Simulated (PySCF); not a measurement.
Two species compared at the same levels of theory.

First species: C₃H₇FSi.
InChI=1S/C3H7FSi/c1-2-3-5-4/h2H,1,3,5H2

Second species: C3H7FSi.
SMILES: `F[SiH]1CCC1`

Levels: CAM-B3LYP/def2-SVPD for dipole moment, HOMO energy, LUMO energy, HOMO–LUMO gap, static isotropic polarisability and electronic spatial extent ⟨r²⟩ about the centre of nuclear charge; TDDFT CAM-B3LYP/def2-SVPD for lowest singlet excitation; TDA CAM-B3LYP/def2-SVPD for lowest triplet excitation (Tamm–Dancoff); GFN2-xTB for rotational constant A and rotational constant C. Geometries: GFN2-xTB. Each species is one conformer at its optimised geometry, gas phase, non-relativistic unless stated. Electronic properties by PySCF.

Dipoles, sizes and rotational constants follow the conformer. The torsions of the flexible species, by atom-mapped SMILES:
- `[CH2:1]=[CH:2][CH2:3][SiH2:4][F:5]`: C1–C2–C3–Si4 -108°, C2–C3–Si4–F5 -179°

Values for the first species:

- Dipole moment: 1.65 D
- HOMO energy: -8.78 eV
- LUMO energy: 0.75 eV
- HOMO–LUMO gap: 9.53 eV
- Lowest singlet excitation: 6.58 eV
- Lowest triplet excitation (Tamm–Dancoff): 4.34 eV
- Static isotropic polarisability: 62.4 au
- Electronic spatial extent ⟨r²⟩ about the centre of nuclear charge: 733 bohr²
- Rotational constant A: 13.097 GHz
- Rotational constant C: 1.638 GHz

Q: Estimate the same properties for the second species, and the change in each.

A: 
```json
{"property": "dipole moment", "first": "1.65 D", "second": "1.78 D", "second less first": "+0.13 D"}
{"property": "HOMO energy", "first": "-8.78 eV", "second": "-9.44 eV", "second less first": "-0.66 eV"}
{"property": "LUMO energy", "first": "0.75 eV", "second": "1.25 eV", "second less first": "+0.50 eV"}
{"property": "HOMO–LUMO gap", "first": "9.53 eV", "second": "10.69 eV", "second less first": "+1.16 eV"}
{"property": "lowest singlet excitation", "first": "6.58 eV", "second": "7.14 eV", "second less first": "+0.56 eV"}
{"property": "lowest triplet excitation (Tamm–Dancoff)", "first": "4.34 eV", "second": "6.76 eV", "second less first": "+2.42 eV"}
{"property": "static isotropic polarisability", "first": "62.4 au", "second": "57.8 au", "second less first": "-4.6 au"}
{"property": "electronic spatial extent ⟨r²⟩ about the centre of nuclear charge", "first": "733 bohr²", "second": "530 bohr²", "second less first": "-203 bohr²"}
{"property": "rotational constant A", "first": "13.097 GHz", "second": "7.661 GHz", "second less first": "-5.436 GHz"}
{"property": "rotational constant C", "first": "1.638 GHz", "second": "2.584 GHz", "second less first": "+0.946 GHz"}
```

On the first: The principal polarisabilities are 54.0, 55.8 and 77.4 au; their mean is the isotropic value. No computed singlet falls in the visible range (750 to 380 nm, 1.65 to 3.26 eV); S1 lies 3.32 eV above its blue end.

On the second: The principal polarisabilities are 51.1, 57.4 and 65.1 au; their mean is the isotropic value. S1 lies 3.55 eV below the HOMO–LUMO gap; its leading configuration is HOMO→LUMO, weight 0.83.

Time and hardware: of two timed runs behind this (TDDFT CAM-B3LYP/def2-SVPD; inputs of 12 atoms), the shorter took 36 s of wall time and the longer 37 s, on one thread of Arm Neoverse N1. The hosts were shared with other jobs, which can slow a run.
